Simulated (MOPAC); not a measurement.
MOPAC input (PM7):

```
PM7 1SCF GEO-OK AUX(PRECISION=9) THREADS=1
C3H2F2O

F     0.31620500 1    1.95607400 1    0.26513800 1
C    -0.10717300 1    0.71087400 1    0.09284800 1
C     0.41813500 1   -0.49801300 1   -0.05962800 1
F     1.57550800 1   -1.09698500 1   -0.12100700 1
O    -0.74651600 1   -1.22183700 1   -0.17428600 1
C    -1.46520100 1    0.07388500 1   -0.01331500 1
H    -2.07808400 1    0.04200200 1    0.88521200 1
H    -2.04976900 1    0.28042300 1   -0.90752800 1
```

From the output:

```
                                                       MOPAC v23.2.5 Linux

          FINAL HEAT OF FORMATION =        -66.76276 KCAL/MOL =    -279.33537 KJ/MOL

          COSMO AREA              =        106.63 SQUARE ANGSTROMS
          COSMO VOLUME            =         89.89 CUBIC ANGSTROMS

          IONIZATION POTENTIAL    =         10.156195 EV
          HOMO LUMO ENERGIES (EV) =        -10.156  0.076
          NO. OF FILLED LEVELS    =         17
          MOLECULAR WEIGHT        =         92.0450         POINT GROUP:  Cs

          MOLECULAR DIMENSIONS (Angstroms)

            Atom       Atom       Distance
            H     7    F     4     3.95708
            O     5    F     1     3.37928
            H     8    F     4     1.76087

          SCF CALCULATIONS        =          1

   ATOM   CHEMICAL          X               Y               Z
  NUMBER   SYMBOL      (ANGSTROMS)     (ANGSTROMS)     (ANGSTROMS)

     1       F          0.31620500  *   1.95607400  *   0.26513800  *
     2       C         -0.10717300  *   0.71087400  *   0.09284800  *
     3       C          0.41813500  *  -0.49801300  *  -0.05962800  *
     4       F          1.57550800  *  -1.09698500  *  -0.12100700  *
     5       O         -0.74651600  *  -1.22183700  *  -0.17428600  *
     6       C         -1.46520100  *   0.07388500  *  -0.01331500  *
     7       H         -2.07808400  *   0.04200200  *   0.88521200  *
     8       H         -2.04976900  *   0.28042300  *  -0.90752800  *

                             CARTESIAN COORDINATES

   1    F        0.316205000     1.956074000     0.265138000
   2    C       -0.107173000     0.710874000     0.092848000
   3    C        0.418135000    -0.498013000    -0.059628000
   4    F        1.575508000    -1.096985000    -0.121007000
   5    O       -0.746516000    -1.221837000    -0.174286000
   6    C       -1.465201000     0.073885000    -0.013315000
   7    H       -2.078084000     0.042002000     0.885212000
   8    H       -2.049769000     0.280423000    -0.907528000

           Empirical Formula: C3 H2 O F2  =     8 atoms

      MOLECULAR POINT GROUP   :   Cs

                  EIGENVALUES
 -42.39952 -41.74413 -33.38640 -26.80648 -24.16909 -19.96224 -18.64737 -18.46543
 -18.23808 -17.03617 -17.01299 -16.18144 -15.75171 -14.09300 -13.71830 -12.63566
 -10.15619   0.07647   0.75743   2.05221   2.33196   2.52942   3.26576   4.27854
   4.65199   4.90879

              NET ATOMIC CHARGES AND DIPOLE CONTRIBUTIONS

  ATOM NO.   TYPE          CHARGE      No. of ELECS.   s-Pop       p-Pop
    1          F          -0.083709        7.0837     1.96775     5.11596
    2          C          -0.108110        4.1081     1.07977     3.02834
    3          C           0.297812        3.7022     1.10922     2.59296
    4          F          -0.094345        7.0943     1.96533     5.12902
    5          O          -0.294477        6.2945     1.90686     4.38762
    6          C          -0.049270        4.0493     1.10084     2.94843
    7          H           0.166050        0.8340     0.83395
    8          H           0.166050        0.8339     0.83395
 DIPOLE           X         Y         Z       TOTAL
 POINT-CHG.    -2.077     0.597     0.047     2.162
 HYBRID         0.403    -0.264    -0.029     0.483
 SUM           -1.674     0.333     0.018     1.706

          ATOMIC ORBITAL ELECTRON POPULATIONS

     Atom    s        px        py        pz
    1  F   1.96775   1.89552   1.25949   1.96095
    2  C   1.07977   0.95742   0.85500   1.21593
    3  C   1.10922   0.76315   0.87040   0.95941
    4  F   1.96533   1.35535   1.81431   1.95936
    5  O   1.90686   1.24385   1.26480   1.87897
    6  C   1.10084   0.99412   0.79956   1.15475
    7  H   0.83395
    8  H   0.83395

 **********************
 *                    *
 * JOB ENDED NORMALLY *
 *                    *
 **********************

 == MOPAC DONE ==
```

The geometry given is a B3LYP-D3(BJ)/def2-TZVP minimum.
